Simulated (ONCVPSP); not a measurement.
Scattering properties, ONCV potential for Cf

- Element: californium (Cf)
- Generator: ONCVPSP 4.0.1
- Type: optimised norm-conserving Vanderbilt (ONCV)
- Functional: PBE
- Relativity: scalar-relativistic
- Frozen core: [Xe] 4f14 5d10
- Valence charge: 20
- Reference configuration: 5f10 6s2 6p6 7s1.5 7p0.5
- Partial waves: 6s+7s: rc 2.35 bohr, ncon 5, nbas 9, qcut 6 1/bohr, 2 projectors; 6p+7p: rc 2.35 bohr, ncon 4, nbas 7, qcut 7.4 1/bohr, 2 projectors; d scattering state at 0.17 Ha: rc 2.50 bohr, ncon 4, nbas 8, qcut 4.6 1/bohr, 1 projector; 5f: rc 1.10 bohr, ncon 4, nbas 7, qcut 8.8 1/bohr, 1 projector
- Local potential: polynomial inside 1.05 bohr (lpopt 5, dvloc0 -1 Ha)
- Core correction: polynomial model core, fcfact 0.5

In the d channel the program set the typed energies aside and used 0.050 Ha.

The phase is arctan(r·R′/R) of the radial function R(r), unwrapped; energies in Ha, scanned from -4 to 5 Ha. A pole is an energy at which the radial function vanishes at the test radius. The pseudo phase is shifted by a multiple of π to meet the all-electron one at the reference energy, and phase errors are pseudo minus all-electron; the curves can meet again beyond the range given. Levels narrower than the energy grid can be missing from the lists of poles. Where the grid stepped over a known ghost or core level, its pole and its step of π were put in at the level’s energy.

Question: For each channel, where are the poles, and over which energies does the pseudopotential scatter like the atom?

Answer:

| channel | radius (bohr) | reference energy (Ha) | poles, all-electron | poles, pseudo | unbroken range about the reference energy with phases within 0.05 rad | phase error 1 Ha above the reference energy (rad) |
| --- | --- | --- | --- | --- | --- | --- |
| s | 2.38 | -0.17 | -2.00, 2.75 | -2.00, 2.71 | below 4.3 | -0.001 |
| p | 2.38 | -0.05 | -0.56, 4.28 | -3.53, -0.56, 4.23 | above -3.5 | -0.000 |
| d | 2.54 | 0.05 | 0.85 | -0.77, 0.86 | above -0.7 | +0.004 |
| f | 1.11 | -0.18 | 3.33 | 3.43 | the whole range | +0.001 |

Note: ghosts flagged at negative energy: s at -295.4 eV, p at -96.1 eV, d at -21.2 eV; no localised positive-energy state flagged. A true bound ghost makes a file unfit for plane-wave use.

Phases in the d channel:

```json
{"E (Ha)": "-3.98", "all-electron": "1.404", "pseudo": "4.545"}
{"E (Ha)": "-3.74", "all-electron": "1.398", "pseudo": "4.539"}
{"E (Ha)": "-3.50", "all-electron": "1.390", "pseudo": "4.531"}
{"E (Ha)": "-3.26", "all-electron": "1.382", "pseudo": "4.523"}
{"E (Ha)": "-3.02", "all-electron": "1.372", "pseudo": "4.513"}
{"E (Ha)": "-2.78", "all-electron": "1.361", "pseudo": "4.502"}
{"E (Ha)": "-2.54", "all-electron": "1.348", "pseudo": "4.489"}
{"E (Ha)": "-2.30", "all-electron": "1.332", "pseudo": "4.473"}
{"E (Ha)": "-2.06", "all-electron": "1.313", "pseudo": "4.453"}
{"E (Ha)": "-1.82", "all-electron": "1.288", "pseudo": "4.428"}
{"E (Ha)": "-1.58", "all-electron": "1.256", "pseudo": "4.395"}
{"E (Ha)": "-1.34", "all-electron": "1.212", "pseudo": "4.348"}
{"E (Ha)": "-1.10", "all-electron": "1.146", "pseudo": "4.276"}
{"E (Ha)": "-0.86", "all-electron": "1.036", "pseudo": "4.117"}
{"E (Ha)": "-0.62", "all-electron": "0.820", "pseudo": "0.859"}
{"E (Ha)": "-0.38", "all-electron": "0.303", "pseudo": "0.322"}
{"E (Ha)": "-0.14", "all-electron": "-0.601", "pseudo": "-0.598"}
{"E (Ha)": "0.10", "all-electron": "-1.133", "pseudo": "-1.133"}
{"E (Ha)": "0.34", "all-electron": "-1.360", "pseudo": "-1.359"}
{"E (Ha)": "0.58", "all-electron": "-1.481", "pseudo": "-1.479"}
{"E (Ha)": "0.82", "all-electron": "-1.561", "pseudo": "-1.559"}
{"E (Ha)": "1.06", "all-electron": "-1.626", "pseudo": "-1.622"}
{"E (Ha)": "1.30", "all-electron": "-1.686", "pseudo": "-1.682"}
{"E (Ha)": "1.54", "all-electron": "-1.754", "pseudo": "-1.748"}
{"E (Ha)": "1.78", "all-electron": "-1.845", "pseudo": "-1.836"}
{"E (Ha)": "2.02", "all-electron": "-1.994", "pseudo": "-1.980"}
{"E (Ha)": "2.26", "all-electron": "-2.308", "pseudo": "-2.284"}
{"E (Ha)": "2.50", "all-electron": "-3.079", "pseudo": "-3.058"}
{"E (Ha)": "2.74", "all-electron": "-3.914", "pseudo": "-3.923"}
{"E (Ha)": "2.98", "all-electron": "-4.262", "pseudo": "-4.275"}
{"E (Ha)": "3.22", "all-electron": "-4.416", "pseudo": "-4.428"}
{"E (Ha)": "3.46", "all-electron": "-4.502", "pseudo": "-4.513"}
{"E (Ha)": "3.70", "all-electron": "-4.557", "pseudo": "-4.568"}
{"E (Ha)": "3.94", "all-electron": "-4.596", "pseudo": "-4.607"}
{"E (Ha)": "4.18", "all-electron": "-4.626", "pseudo": "-4.637"}
{"E (Ha)": "4.42", "all-electron": "-4.651", "pseudo": "-4.662"}
{"E (Ha)": "4.66", "all-electron": "-4.672", "pseudo": "-4.684"}
{"E (Ha)": "4.90", "all-electron": "-4.690", "pseudo": "-4.704"}
```

Timing: the ONCVPSP run behind this took 6.1 s on one thread (processor not recorded).
